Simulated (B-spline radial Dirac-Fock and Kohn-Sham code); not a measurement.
## Electron momentum distribution of Pu⁵⁸⁺: Compton profiles

System: plutonium as Pu⁵⁸⁺ in the configuration [Ar] 3d10 4s2 4p6.

Input of the calculation (task.json; shells as n, l, electrons):

```json
{"items": [{
  "Z": 94,
  "q": 58,
  "cfg": [[1, 0, 2], [2, 0, 2], [2, 1, 6], [3, 0, 2], [3, 1, 6], [3, 2, 10], [4, 0, 2], [4, 1, 6]],
  "A": 244,
  "rrms": 5.8948,
  "do": ["scatter"],
  "s": [0.0, 0.07, 0.09, 0.11, 0.14, 0.18, 0.22, 0.27, 0.34, 0.42, 0.52, 0.65, 0.81, 1.01, 1.25, 1.55, 1.93, 2.4, 2.99, 3.71, 4.61, 5.74, 7.13],
  "pz": [0, 0.1, 0.13, 0.18, 0.24, 0.33, 0.44, 0.59, 0.79, 1.1, 1.4, 1.9, 2.6, 3.5, 4.6, 6.2, 8.4, 11.0, 15.0, 20.0, 27.0],
  "hv_scatter": [1000, 5000, 10000, 20000, 100000, 200000, 500000, 1000000]
}]}
```

Launch: `python xray_run.py task.json out`

Model: the impulse approximation on Dirac-Fock orbitals of the configuration average with a finite nucleus. Program: a radial atomic solver. pz is in atomic units of momentum; subshell profiles are per electron, for a selection of subshells; open shells are spread over both j values by their weights.

```
  pz  J total  J 2p1/2  J 3p3/2   J 4p1/2   J 4p3/2
   0    1.270   0.0123   0.0357    0.0601    0.0645
0.59    1.265   0.0123   0.0357    0.0601    0.0645
0.79    1.262   0.0123   0.0357    0.0601    0.0645
 1.1    1.255   0.0123   0.0357    0.0601    0.0644
 1.4    1.246   0.0123   0.0357    0.0600    0.0643
 1.9    1.227   0.0123   0.0357    0.0596    0.0638
 2.6    1.189   0.0123   0.0356    0.0585    0.0622
 3.5    1.124   0.0123   0.0354    0.0555    0.0581
 4.6    1.027   0.0123   0.0347    0.0491    0.0495
 6.2   0.8728   0.0123   0.0328    0.0356    0.0333
 8.4   0.6968   0.0123   0.0283    0.0177    0.0148
  11   0.5653   0.0121   0.0210   0.00740   0.00723
  15   0.4209   0.0117   0.0103   0.00573   0.00646
  20   0.2695   0.0107  0.00341   0.00378   0.00301
  27   0.1474  0.00883  0.00167  0.000901  0.000649
```

J(0) = 1.270. The 4p3/2 subshell gives the largest part, 20 %.

Mean momentum ⟨p⟩ by subshell (a.u.): 1s1/2 116, 2s1/2 41.3, 2p1/2 53.4, 2p3/2 42.5, 3s1/2 20.8, 3p1/2 24.7, 3p3/2 21.5, 3d3/2 25.7, 3d5/2 24.7, 4s1/2 12.8, 4p1/2 14.3, 4p3/2 13.1.
